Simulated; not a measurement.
# Nudged elastic band run: Sr₁₈Pt

Input:

```yaml
crystal:
  lattice:
    - [18.24, 0.0, 0.0]
    - [0.0, 8.598418, 0.0]
    - [0.0, 0.0, 17.299209]
  atoms:
    - { symbol: Sr, position: [0.0, 0.0, 0.0578061] }
    - { symbol: Sr, position: [0.3333333, 0.0, 0.0578061] }
    - { symbol: Sr, position: [0.6666667, 0.0, 0.0578061] }
    - { symbol: Sr, position: [0.0, 0.5, 0.0578061] }
    - { symbol: Sr, position: [0.3333333, 0.5, 0.0578061] }
    - { symbol: Sr, position: [0.6666667, 0.5, 0.0578061] }
    - { symbol: Sr, position: [0.16663838, 0.24957698, 0.14823252] }
    - { symbol: Sr, position: [0.48610921, 0.24960677, 0.19102724] }
    - { symbol: Sr, position: [0.84685847, 0.24983654, 0.19054884] }
    - { symbol: Sr, position: [0.16650678, 0.74940174, 0.15072131] }
    - { symbol: Sr, position: [0.48733695, 0.74965125, 0.18963654] }
    - { symbol: Sr, position: [0.84589919, 0.74976381, 0.18929246] }
    - { symbol: Sr, position: [0.04701162, -0.01358304, 0.30166809] }
    - { symbol: Sr, position: [0.28622647, -0.01372516, 0.30150479] }
    - { symbol: Sr, position: [0.66665172, -0.00050242, 0.29046589] }
    - { symbol: Sr, position: [0.0466824, 0.5112829, 0.30180656] }
    - { symbol: Sr, position: [0.28622583, 0.51128629, 0.30162814] }
    - { symbol: Sr, position: [0.66660953, 0.49913655, 0.29049641] }
    - { symbol: Pt, position: [0.16652773, 0.74851238, 0.31764438] }
basis:
  ecutwfc: 420.0
kpoints:
  mp_grid: { grid: [1, 2, 1] }
hamiltonian:
  xc: pbe
scf:
  occupations: { method: fermi_dirac, width: 0.1 }
  lower_state_search: "off"
neb:
  images: 5
  f_tol: 0.05
  initial_path: idpp
  max_iterations: 44
  spring: 1.0
  constraints: [{ sites: [0, 1, 2, 3, 4, 5] }]
  final_atoms:
    - { symbol: Sr, position: [0.0, 0.0, 0.0578061] }
    - { symbol: Sr, position: [0.3333333, 0.0, 0.0578061] }
    - { symbol: Sr, position: [0.6666667, 0.0, 0.0578061] }
    - { symbol: Sr, position: [0.0, 0.5, 0.0578061] }
    - { symbol: Sr, position: [0.3333333, 0.5, 0.0578061] }
    - { symbol: Sr, position: [0.6666667, 0.5, 0.0578061] }
    - { symbol: Sr, position: [0.16650678, 0.24940177, 0.15072131] }
    - { symbol: Sr, position: [0.48733695, 0.24965128, 0.18963654] }
    - { symbol: Sr, position: [0.84589919, 0.24976384, 0.18929246] }
    - { symbol: Sr, position: [0.16663838, 0.74957701, 0.14823252] }
    - { symbol: Sr, position: [0.48610921, 0.7496068, 0.19102724] }
    - { symbol: Sr, position: [0.84685847, 0.74983657, 0.19054884] }
    - { symbol: Sr, position: [0.0466824, 0.01128293, 0.30180656] }
    - { symbol: Sr, position: [0.28622583, 0.01128632, 0.30162814] }
    - { symbol: Sr, position: [0.66660953, -0.00086342, 0.29049641] }
    - { symbol: Sr, position: [0.04701162, 0.48641699, 0.30166809] }
    - { symbol: Sr, position: [0.28622647, 0.48627487, 0.30150479] }
    - { symbol: Sr, position: [0.66665172, 0.49949761, 0.29046589] }
    - { symbol: Pt, position: [0.16652773, 1.24851241, 0.31764438] }
  order_check: true
```

Launched with:

```bash
$ dft run input.yaml --threads 4 --pin off --max-ram 10240MiB --backend cpu --events-out ev --progress --plain --runs-dir out
```

Output, in part (warnings, iteration lines):

```
NEB end point (image 0): max|allowed force component| = 2.082e-2 eV/Å (the criterion of neb.relax_end_points is 1.000e-2)
NEB end point (image 6): max|allowed force component| = 2.083e-2 eV/Å (the criterion of neb.relax_end_points is 1.000e-2)
NEB iter   1: max|band force component| = 7.520e-1 eV/Å  barrier→ = 1.9259 eV  barrier← = 1.9259 eV  Δτ_max = 0.1669 Å  (70 SCF iters)
NEB iter   2: max|band force component| = 7.245e-1 eV/Å  barrier→ = 1.6506 eV  barrier← = 1.6506 eV  Δτ_max = 0.2000 Å  (47 SCF iters)
NEB iter   3: max|band force component| = 1.048e0 eV/Å  barrier→ = 1.2226 eV  barrier← = 1.2226 eV  Δτ_max = 0.2000 Å  (50 SCF iters)
NEB iter   4: max|band force component| = 7.879e-1 eV/Å  barrier→ = 0.8231 eV  barrier← = 0.8231 eV  Δτ_max = 0.2000 Å  (43 SCF iters)
NEB iter   5: max|band force component| = 3.614e-1 eV/Å  barrier→ = 0.6855 eV  barrier← = 0.6855 eV  CI = image 3  Δτ_max = 0.1012 Å  (47 SCF iters)
NEB iter   6: max|band force component| = 3.223e-1 eV/Å  barrier→ = 0.6607 eV  barrier← = 0.6607 eV  CI = image 3  Δτ_max = 0.2000 Å  (42 SCF iters)
NEB iter   7: max|band force component| = 2.330e-1 eV/Å  barrier→ = 0.6478 eV  barrier← = 0.6478 eV  CI = image 4  Δτ_max = 0.2000 Å  (45 SCF iters)
NEB iter   8: max|band force component| = 1.441e-1 eV/Å  barrier→ = 0.6343 eV  barrier← = 0.6343 eV  CI = image 4  Δτ_max = 0.1336 Å  (42 SCF iters)
NEB iter   9: max|band force component| = 6.675e-2 eV/Å  barrier→ = 0.6287 eV  barrier← = 0.6287 eV  CI = image 4  Δτ_max = 0.2000 Å  (42 SCF iters)
NEB iter  10: max|band force component| = 1.892e-1 eV/Å  barrier→ = 0.6256 eV  barrier← = 0.6256 eV  CI = image 4  Δτ_max = 0.0992 Å  (40 SCF iters)
NEB iter  11: max|band force component| = 5.930e-2 eV/Å  barrier→ = 0.6250 eV  barrier← = 0.6250 eV  CI = image 4  Δτ_max = 0.0377 Å  (39 SCF iters)
NEB iter  12: max|band force component| = 1.756e-2 eV/Å  barrier→ = 0.6245 eV  barrier← = 0.6245 eV  CI = image 4  CI's point: of a kind that is not told: the force calls were inconclusive, a negative curvature could not be distinguished from the path's own, the only one lies far off the path, or fixed occupations may fill a level only in part  Δτ_max = 0.0000 Å  (383 SCF iters)
```

The forces met the threshold. The profile has 2 maxima (images 2, 4) with wells between them (image 3): this band takes more than one step, which may be the mechanism or a detour left from its start path. By the program's own check the climbing image is of a kind that is not told: the force calls were inconclusive, a negative curvature could not be distinguished from the path's own, the only one lies far off the path, or fixed occupations may fill a level only in part (lowest curvatures found: -0.23 and -0.03 eV/Å²). Limits of this set-up: coarse k mesh, thin slab, slab without dipole correction.

Final band (atoms are numbered from 1 in the order of the input):

```csv
image,path coordinate (Å),energy (eV),Sr10–Pt19 (Å),Sr7–Pt19 (Å)
0,0.00,0.00,2.89,5.20
1,1.23,0.22,2.83,4.38
2,2.45,0.61,2.84,3.14
3,3.67,0.58,2.89,2.91
4,4.90,0.62,3.05,2.85
5,6.20,0.30,4.22,2.82
6,7.50,0.00,5.20,2.89
```

Time of the run: 19 min on 4 threads of Intel(R) Xeon(R) Platinum 8488C (Sapphire Rapids) (shared host), peak memory 7.9 GiB.
